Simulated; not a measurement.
Reactions of `O=C(O)c1cccc(Br)c1`.

Isolated molecules relaxed with PBE0-D4/def2-TZVP; ΔE leaves out vibrations. CCSD(T)/CBS is the MP2 limit (def2-TZVPP, def2-QZVPP) plus CCSD(T) − MP2 in def2-TZVPP, frozen cores. This one scheme is used for every species, atoms too. No spin–orbit coupling; open shells (•) take unrestricted orbitals. Spin–orbit coupling would lower the free atoms: a little for C, O; clearly for Br. For Br outer-core shells are correlated without core-valence functions, so the limit isn't a true one: a few kJ/mol of doubt a bond, and 10 to 20 or more in all where bonds break to atoms. Scalar relativity is left out up to krypton. One conformer a species, not always the lowest.

Problem. Order these by ΔE at CCSD(T)/CBS, lowest first. (Best estimate.)
A. `O=C(O)c1cccc(Br)c1` + CH₃OH → `COc1cccc(C(=O)O)c1` + HBr
B. `O=C(O)c1cccc(Br)c1` → Br• + 7 C• + 5 H• + 2 O•
C. `O=C(O)c1cccc(Br)c1` + H₂ → `Brc1ccccc1` + `O=CO`

Solution. C (-22.0 kJ/mol), A (-4.7 kJ/mol), B (+7189.8 kJ/mol).

Largest T1 diagnostic: 0.016, for `O=CO`.

Wall-clock times of runs on species here: CCSD(T)/def2-QZVPP single point (4 runs), 0.15 s to 8 min each. They ran on 2 threads of AMD EPYC or AMD EPYC 7R13 (where recorded). Some shared hosts; development build.
